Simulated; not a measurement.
Several starts with the same atoms were relaxed. Ge2H10Si2, drawn as [GeH3][SiH2][SiH2][GeH3]. Multiplicity 1 throughout.

Start A:

```xyz
14

Ge    -0.0795    -2.2764    -0.3733
Si    -0.8910    -0.2948    -1.2456
Si     0.4266     1.3815    -0.5878
Ge     0.4253     1.4774     1.7225
H      1.1909    -1.9899     0.4671
H     -1.1656    -2.9202     0.5257
H      0.2678    -3.2417    -1.5351
H     -2.2598    -0.0649    -0.7609
H     -0.8891    -0.3698    -2.7139
H     -0.0871     2.6478    -1.1301
H      1.7955     1.1515    -1.0723
H     -0.4891     0.3570     2.2797
H      1.8702     1.2846     2.2490
H     -0.1151     2.8578     2.1751
```
Charge 0, spin multiplicity 1.

Level of theory: PBE0/def2-TZVP, restricted as run.

```json
[
 {"": "A", "start": "torsions set: Ge1-Si2-Si3-Ge4 = -60 deg, H5-Ge1-Si2-Si3 = 0 deg, Si2-Si3-Ge4-H12 = 0 deg", "first stationary point": "minimum", "final structure": "same bonds", "point group; torsions Ge1-Si2-Si3-Ge4, H5-Ge1-Si2-Si3, Si2-Si3-Ge4-H12 (°)": "C2; -62, 61, 61", "ΔE (kcal/mol)": "0.2"},
 {"": "B", "start": "torsions set: Ge1-Si2-Si3-Ge4 = 180 deg, H5-Ge1-Si2-Si3 = -120 deg, Si2-Si3-Ge4-H12 = -120 deg", "first stationary point": "saddle of order 2 (C2h; mode on H; against the end: another conformation, H–Ge–Si–Si torsions 0/120° against 60/180°)", "final structure": "same bonds", "point group; torsions Ge1-Si2-Si3-Ge4, H5-Ge1-Si2-Si3, Si2-Si3-Ge4-H12 (°)": "C2h; 180, -60, -180", "ΔE (kcal/mol)": "0.0"},
 {"": "C", "start": "torsions set: Ge1-Si2-Si3-Ge4 = 0 deg, H5-Ge1-Si2-Si3 = -60 deg, Si2-Si3-Ge4-H12 = 0 deg", "first stationary point": "saddle of order 2 (Cs; mode on H; against the end: another conformation, Ge–Si–Si–Ge torsions 0° against 61°)", "final structure": "same bonds", "point group; torsions Ge1-Si2-Si3-Ge4, H5-Ge1-Si2-Si3, Si2-Si3-Ge4-H12 (°)": "C2; -61, -59, 61", "ΔE (kcal/mol)": "0.2"},
 {"": "D", "start": "torsions set: Ge1-Si2-Si3-Ge4 = 0 deg, H5-Ge1-Si2-Si3 = -60 deg, Si2-Si3-Ge4-H12 = 180 deg", "first stationary point": "first-order saddle (C2v; mode on H; against the end: another conformation, Ge–Si–Si–Ge torsions 0° against 62°)", "final structure": "same bonds", "point group; torsions Ge1-Si2-Si3-Ge4, H5-Ge1-Si2-Si3, Si2-Si3-Ge4-H12 (°)": "C2; -62, -59, -179", "ΔE (kcal/mol)": "0.2"},
 {"": "E", "start": "torsions set: Ge1-Si2-Si3-Ge4 = 60 deg, H5-Ge1-Si2-Si3 = -60 deg, Si2-Si3-Ge4-H12 = 180 deg", "first stationary point": "minimum", "final structure": "same bonds", "point group; torsions Ge1-Si2-Si3-Ge4, H5-Ge1-Si2-Si3, Si2-Si3-Ge4-H12 (°)": "C2; 61, -61, 179", "ΔE (kcal/mol)": "0.2"}
]
```

A symmetric start tends to keep its symmetry and may stop on a saddle point; such points were followed down their imaginary modes. ΔE is the electronic energy of the final structure above the lowest one found. Bonds are judged by distance (1.2 times the sum of covalent radii, 1.32 for bridging hydrogen, 1.5 where pieces are held stiffly; atoms across a flat four-ring of two O, N, S or halogen bridges, and doubly bridged s-block atoms, are not joined). A few starts can't show that the lowest structure is among them.
